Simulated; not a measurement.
Relaxation of Ga(Me)2 (intended: SMILES [CH3][Ga][CH3]; every atom displaced at random, sigma 0.10 A). Method: B3LYP (VWN5)/def2-TZVP, unrestricted.

Input:
```yaml
crystal:
  periodic: [false, false, false]
  atoms:
    - { symbol: Ga, position_ang: [0.683, 0.0355, 0.9013] }
    - { symbol: C, position_ang: [1.4642, 0.2173, -1.2463] }
    - { symbol: H, position_ang: [2.0538, -0.5842, -1.4135] }
    - { symbol: H, position_ang: [1.93, 1.1823, -1.3988] }
    - { symbol: H, position_ang: [0.5463, 0.0569, -1.7303] }
    - { symbol: C, position_ang: [-1.3489, -0.2573, 1.2616] }
    - { symbol: H, position_ang: [-1.889, -1.1035, 0.6541] }
    - { symbol: H, position_ang: [-1.9107, 0.6474, 0.7839] }
    - { symbol: H, position_ang: [-1.5286, -0.1944, 2.188] }
basis:
  gaussian: { orbitals: def2-TZVP }
hamiltonian:
  xc: b3lyp5
magnetization:
  spin_polarized: true
  initial_magnetization: 1
relax:
  f_tol: 0.004
  max_steps: 150
  escape_saddle: false
```

Output:

```
[...]
integrals: 0.06 GiB planned
1027 factors; their error is unknown
mean field: 0.79 GiB planned
mean field evaluation 288: about -54546.2840 eV, gradient 1.3e-5 eV
mean field -54546.28401193 eV, -2004.5389646393 hartree, gradient 1.3e-5 eV, S^2 0.752038; 0 other end points of the search recorded, 0 dependent functions left out
the calculation of the forces begins
reference -54546.28427073 eV, -2004.5389741499 hartree; 25, 24 occupied and 121, 122 virtual orbitals, 1027 factors
relax step  39: F+E_penalty+E_count = -54546.28401193 eV  Δ(F+E_penalty+E_count) = -8.470e-5 eV  max|allowed force component| = 4.780e-3 eV/Å  Δτ_max = 0.0163 Å  (34 SCF iters, accepted)
these checks for a lower state are left out or cut short: starts, cluster_reference, orbital_swaps, neighbouring_geometries, increment
integrals: 0.06 GiB planned
1027 factors; their error is unknown
mean field: 0.79 GiB planned
mean field -54546.27918577 eV, -2004.5387872812 hartree, gradient 2.4e-5 eV, S^2 0.752061; 0 other end points of the search recorded, 0 dependent functions left out
the calculation of the forces begins
reference -54546.27944437 eV, -2004.5387967844 hartree; 25, 24 occupied and 121, 122 virtual orbitals, 1027 factors
relax step  40: F+E_penalty+E_count = -54546.27918577 eV  Δ(F+E_penalty+E_count) = +4.826e-3 eV  max|allowed force component| = 2.936e-1 eV/Å  Δτ_max = 0.1463 Å  (32 SCF iters, rejected (line search))
these checks for a lower state are left out or cut short: starts, cluster_reference, orbital_swaps, neighbouring_geometries, increment
integrals: 0.06 GiB planned
1027 factors; their error is unknown
mean field: 0.79 GiB planned
mean field -54546.28401691 eV, -2004.5389648223 hartree, gradient 1.2e-5 eV, S^2 0.752037; 0 other end points of the search recorded, 0 dependent functions left out
the calculation of the forces begins
reference -54546.28427574 eV, -2004.5389743341 hartree; 25, 24 occupied and 121, 122 virtual orbitals, 1027 factors
relax step  41: F+E_penalty+E_count = -54546.28401691 eV  Δ(F+E_penalty+E_count) = -4.980e-6 eV  max|allowed force component| = 2.460e-2 eV/Å  Δτ_max = 0.0111 Å  (33 SCF iters, accepted)
these checks for a lower state are left out or cut short: starts, cluster_reference, orbital_swaps, neighbouring_geometries, increment
integrals: 0.06 GiB planned
1027 factors; their error is unknown
mean field: 0.79 GiB planned
mean field -54546.28413014 eV, -2004.5389689834 hartree, gradient 1.3e-5 eV, S^2 0.752038; 0 other end points of the search recorded, 0 dependent functions left out
the calculation of the forces begins
reference -54546.28438887 eV, -2004.5389784915 hartree; 25, 24 occupied and 121, 122 virtual orbitals, 1027 factors
relax step  42: F+E_penalty+E_count = -54546.28413014 eV  Δ(F+E_penalty+E_count) = -1.132e-4 eV  max|allowed force component| = 1.185e-2 eV/Å  Δτ_max = 0.0162 Å  (33 SCF iters, accepted)
these checks for a lower state are left out or cut short: starts, cluster_reference, orbital_swaps, neighbouring_geometries, increment
integrals: 0.06 GiB planned
1027 factors; their error is unknown
mean field: 0.79 GiB planned
mean field -54546.28416902 eV, -2004.5389704122 hartree, gradient 1.9e-5 eV, S^2 0.752042; 0 other end points of the search recorded, 0 dependent functions left out
the calculation of the forces begins
reference -54546.28442747 eV, -2004.5389799102 hartree; 25, 24 occupied and 121, 122 virtual orbitals, 1027 factors
relax step  43: F+E_penalty+E_count = -54546.28416902 eV  Δ(F+E_penalty+E_count) = -3.888e-5 eV  max|allowed force component| = 5.387e-2 eV/Å  Δτ_max = 0.0604 Å  (32 SCF iters, accepted)
these checks for a lower state are left out or cut short: starts, cluster_reference, orbital_swaps, neighbouring_geometries, increment
integrals: 0.06 GiB planned
1027 factors; their error is unknown
mean field: 0.79 GiB planned
mean field evaluation 320: about -54546.2843 eV, gradient 1.1e-4 eV
mean field -54546.28431221 eV, -2004.5389756743 hartree, gradient 1.2e-5 eV, S^2 0.752042; 0 other end points of the search recorded, 0 dependent functions left out
the calculation of the forces begins
reference -54546.28457063 eV, -2004.5389851711 hartree; 25, 24 occupied and 121, 122 virtual orbitals, 1027 factors
relax step  44: F+E_penalty+E_count = -54546.28431221 eV  Δ(F+E_penalty+E_count) = -1.432e-4 eV  max|allowed force component| = 1.297e-2 eV/Å  Δτ_max = 0.0103 Å  (34 SCF iters, accepted)
these checks for a lower state are left out or cut short: starts, cluster_reference, orbital_swaps, neighbouring_geometries, increment
integrals: 0.06 GiB planned
1027 factors; their error is unknown
mean field: 0.79 GiB planned
mean field -54546.28435734 eV, -2004.5389773329 hartree, gradient 1.2e-5 eV, S^2 0.752044; 0 other end points of the search recorded, 0 dependent functions left out
the calculation of the forces begins
reference -54546.28461565 eV, -2004.5389868255 hartree; 25, 24 occupied and 121, 122 virtual orbitals, 1027 factors
relax step  45: F+E_penalty+E_count = -54546.28435734 eV  Δ(F+E_penalty+E_count) = -4.513e-5 eV  max|allowed force component| = 5.603e-3 eV/Å  Δτ_max = 0.0140 Å  (33 SCF iters, accepted)
these checks for a lower state are left out or cut short: starts, cluster_reference, orbital_swaps, neighbouring_geometries, increment
integrals: 0.06 GiB planned
1027 factors; their error is unknown
mean field: 0.79 GiB planned
mean field -54546.28439124 eV, -2004.5389785784 hartree, gradient 1.2e-5 eV, S^2 0.752046; 0 other end points of the search recorded, 0 dependent functions left out
the calculation of the forces begins
reference -54546.28464927 eV, -2004.5389880609 hartree; 25, 24 occupied and 121, 122 virtual orbitals, 1027 factors
relax step  46: F+E_penalty+E_count = -54546.28439124 eV  Δ(F+E_penalty+E_count) = -3.389e-5 eV  max|allowed force component| = 2.828e-2 eV/Å  Δτ_max = 0.0501 Å  (32 SCF iters, accepted)
these checks for a lower state are left out or cut short: starts, cluster_reference, orbital_swaps, neighbouring_geometries, increment
integrals: 0.06 GiB planned
1027 factors; their error is unknown
mean field: 0.79 GiB planned
mean field -54546.28444956 eV, -2004.5389807216 hartree, gradient 1.2e-5 eV, S^2 0.752045; 0 other end points of the search recorded, 0 dependent functions left out
the calculation of the forces begins
reference -54546.28470759 eV, -2004.5389902041 hartree; 25, 24 occupied and 121, 122 virtual orbitals, 1027 factors
relax step  47: F+E_penalty+E_count = -54546.28444956 eV  Δ(F+E_penalty+E_count) = -5.832e-5 eV  max|allowed force component| = 8.346e-3 eV/Å  Δτ_max = 0.0079 Å  (34 SCF iters, accepted)
these checks for a lower state are left out or cut short: starts, cluster_reference, orbital_swaps, neighbouring_geometries, increment
integrals: 0.06 GiB planned
1027 factors; their error is unknown
mean field: 0.79 GiB planned
mean field -54546.28447789 eV, -2004.5389817629 hartree, gradient 1.2e-5 eV, S^2 0.752044; 0 other end points of the search recorded, 0 dependent functions left out
the calculation of the forces begins
reference -54546.28473582 eV, -2004.5389912417 hartree; 25, 24 occupied and 121, 122 virtual orbitals, 1027 factors
relax step  48: F+E_penalty+E_count = -54546.28447789 eV  Δ(F+E_penalty+E_count) = -2.834e-5 eV  max|allowed force component| = 3.568e-3 eV/Å  Δτ_max = 0.0144 Å  (33 SCF iters, accepted)
integrals: 0.06 GiB planned
1027 factors; their error is unknown
mean field: 0.79 GiB planned
mean field evaluation 352: about -54546.1504 eV, gradient 2.2e-1 eV
mean field -54546.28447789 eV, -2004.5389817629 hartree, gradient 1.7e-5 eV, S^2 0.752044; 1 other end points of the search recorded, 0 dependent functions left out
the calculation of the forces begins
reference -54546.28473582 eV, -2004.5389912417 hartree; 25, 24 occupied and 121, 122 virtual orbitals, 1027 factors
Total energy: -54546.28473582 eV, -2004.5389912417 hartree
Atom 0 at     0.669572    -0.403501     0.729383 Å, force    -0.000623     0.001698    -0.001644 eV/Å
Atom 1 at     1.318689     0.090218    -1.121854 Å, force    -0.001998    -0.000527     0.001363 eV/Å
Atom 2 at     2.374018    -0.129175    -1.272659 Å, force    -0.000178     0.000755    -0.001128 eV/Å
Atom 3 at     1.148541     1.159983    -1.275654 Å, force     0.000994    -0.001967    -0.000354 eV/Å
Atom 4 at     0.726667    -0.460259    -1.858923 Å, force     0.001686     0.000901     0.000967 eV/Å
Atom 5 at    -1.285295    -0.109197     1.158029 Å, force    -0.002000    -0.003568    -0.000216 eV/Å
Atom 6 at    -1.884508    -0.732457     0.487419 Å, force     0.001640     0.002817     0.001749 eV/Å
Atom 7 at    -1.533746     0.938543     0.965214 Å, force     0.000586    -0.001728     0.001345 eV/Å
Atom 8 at    -1.533837    -0.354156     2.189045 Å, force    -0.000106     0.001618    -0.002082 eV/Å
Dipole moment:    -0.049777     0.029960    -0.054196 e Å
```

Vibrations at the relaxed geometry, end of the output:

```
Atom 0 at     0.669572    -0.403501     0.729383 Å, force    -0.000600     0.001697    -0.001595 eV/Å
Atom 1 at     1.318689     0.090218    -1.121854 Å, force    -0.002080    -0.000544     0.001447 eV/Å
Atom 2 at     2.374018    -0.129175    -1.272659 Å, force    -0.000183     0.000745    -0.001128 eV/Å
Atom 3 at     1.148541     1.159983    -1.275654 Å, force     0.001027    -0.001972    -0.000368 eV/Å
Atom 4 at     0.726667    -0.460259    -1.858923 Å, force     0.001662     0.000958     0.000936 eV/Å
Atom 5 at    -1.285295    -0.109197     1.158029 Å, force    -0.001891    -0.003582    -0.000306 eV/Å
Atom 6 at    -1.884508    -0.732457     0.487419 Å, force     0.001610     0.002794     0.001794 eV/Å
Atom 7 at    -1.533746     0.938543     0.965214 Å, force     0.000566    -0.001717     0.001303 eV/Å
Atom 8 at    -1.533837    -0.354156     2.189046 Å, force    -0.000111     0.001622    -0.002083 eV/Å
Dipole moment:    -0.049778     0.029962    -0.054198 e Å
Vibrations: 44.14 63.16 146.24 473.65 515.57 573.72 592.32 646.33 768.20 1171.62 1191.32 1434.39 1441.04 1449.24 1459.88 3010.77 3013.21 3081.66 3083.76 3127.91 3128.68 cm⁻¹, zero-point energy 1.885603 eV
```

Outcome: the intended bonds are there; minimum. <S²> = 0.75. Bonds are judged by distance (1.2 times the sum of covalent radii, 1.32 for bridging hydrogen, 1.5 where pieces are held stiffly; atoms across a flat four-ring of two O, N, S or halogen bridges, and doubly bridged s-block atoms, are not joined).
